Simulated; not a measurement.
Md3+, configuration [Xe] 4f14 5d10 5f(up 6.5, down 6.5) 6p6 6s(up 0.5, down 0.5) (fractional occupations, a model configuration). Method: scalar-relativistic Kohn-Sham, SCAN, spin-polarised, spherical densities, finite nucleus; meta-GGA in the generalised Kohn-Sham scheme; Fermi nuclear charge, rms radius 5.89 fm (estimated from 0.836 A^(1/3) + 0.57 fm); computed with a radial shooting solver on a logarithmic mesh with Libxc functionals.

Normalised radial functions P(r) = r R(r), r in bohr:

```
   r/bohr * 5d, o 6p (the largest magnitude, 1.37, reaches the edge; | marks zero, & curves that meet)
0.0005736                             &
0.0007712                             &
 0.001029                             &
 0.001383                             &
 0.001845                             &
  0.00248                             &
 0.003308                             &
 0.004447                             *o
 0.005931                             *o
 0.007975                             *o
  0.01064                             * o
  0.01419                             |* o
  0.01907                             | *o
  0.02544                             |  *o
   0.0342                             |  o *
  0.04562                             |o      *
  0.06133                           o |         *
   0.0818                         o   |          *
     0.11                         o   |      *
   0.1467                           * o
   0.1972                *            |    o
    0.263              *              |     o
   0.3536                           & |
   0.4717                    o        |               *
   0.6341                       o     |                          *
   0.8458                             |     o                *
    1.137                             |           *    o
    1.517                             |   *             o
    2.039                             |*          o
     2.72                             *    o
    3.656                             *o
    4.877                             &
```

5d: eigenvalue -173.93 eV, 2 radial nodes at r = 0.138, 0.368 bohr, <r> = 0.728 bohr, 90 % of the charge inside 1.06 bohr. 6p: eigenvalue -54.172 eV, 4 radial nodes at r = 0.0524, 0.148, 0.337, 0.747 bohr, <r> = 1.54 bohr, 90 % of the charge inside 2.21 bohr.

Run time: the run behind this took 0.31 s of wall time on one thread (processor not recorded).
